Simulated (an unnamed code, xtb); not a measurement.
Final energies of H6S2Si2 (drawn as [SiH3]S[SiH2]S), multiplicity 1 in kcal/mol relative to the start "torsions set: Si1-S2-Si3-S4 = 0 deg, H5-Si1-S2-Si3 = 120 deg, S2-Si3-S4-H10 = -60 deg", each level at its own relaxed geometry (xtb for GFN2-xTB, else the unnamed code in def2-TZVP; the unnamed code runs restricted). A star marks a level that ends at another structure (bonds, symmetry or shape) than PBE0. A few starts can't show that the lowest structure is among them.

The structure taken as zero, at PBE0/def2-TZVP:

```xyz
10

Si    -0.8671     1.4270     0.6684
S     -1.0914     0.2543    -1.1140
Si     0.1533    -1.3889    -0.5743
S      2.1055    -0.8262     0.0800
H     -2.0736     2.2872     0.7404
H     -0.7985     0.5393     1.8566
H      0.3456     2.2771     0.6072
H      0.1972    -2.2420    -1.7852
H     -0.3944    -2.1351     0.5833
H      2.4232    -0.1927    -1.0624
```
Charge 0, spin multiplicity 1.

Some of these ends are very flat (a mode under 20 cm⁻¹), so their symmetry is not resolved and earns no star.

```json
[
 {"start": "torsions set: Si1-S2-Si3-S4 = 0 deg, H5-Si1-S2-Si3 = 120 deg, S2-Si3-S4-H10 = -60 deg", "ends at PBE0 as": "same bonds (C1)", "GFN2-xTB": "0.0", "PBE": "0.0", "PBE0": "0.0"},
 {"start": "torsions set: Si1-S2-Si3-S4 = 120 deg, H5-Si1-S2-Si3 = -120 deg, S2-Si3-S4-H10 = -120 deg", "ends at PBE0 as": "same bonds (C1); against the zero: another conformation, H–S–Si–S torsions 89° against 59°", "GFN2-xTB": "0.0*", "PBE": "1.0", "PBE0": "?"},
 {"start": "force-field geometry of the drawing", "ends at PBE0 as": "same bonds (C1); against the zero: another conformation, S–Si–S–Si torsions 91° against 52°", "GFN2-xTB": "0.0", "PBE": "0.8", "PBE0": "?"}
]
```

Q: Estimate the withheld PBE0 energies.

A: 
- torsions set: Si1-S2-Si3-S4 = 120 deg, H5-Si1-S2-Si3 = -120 deg, S2-Si3-S4-H10 = -120 deg, PBE0: 1.1
- force-field geometry of the drawing, PBE0: 0.9

* torsions set: Si1-S2-Si3-S4 = 120 deg, H5-Si1-S2-Si3 = -120 deg, S2-Si3-S4-H10 = -120 deg, GFN2-xTB: same bonds (C1); against PBE0: another conformation, H–S–Si–S torsions 46° against 89°.
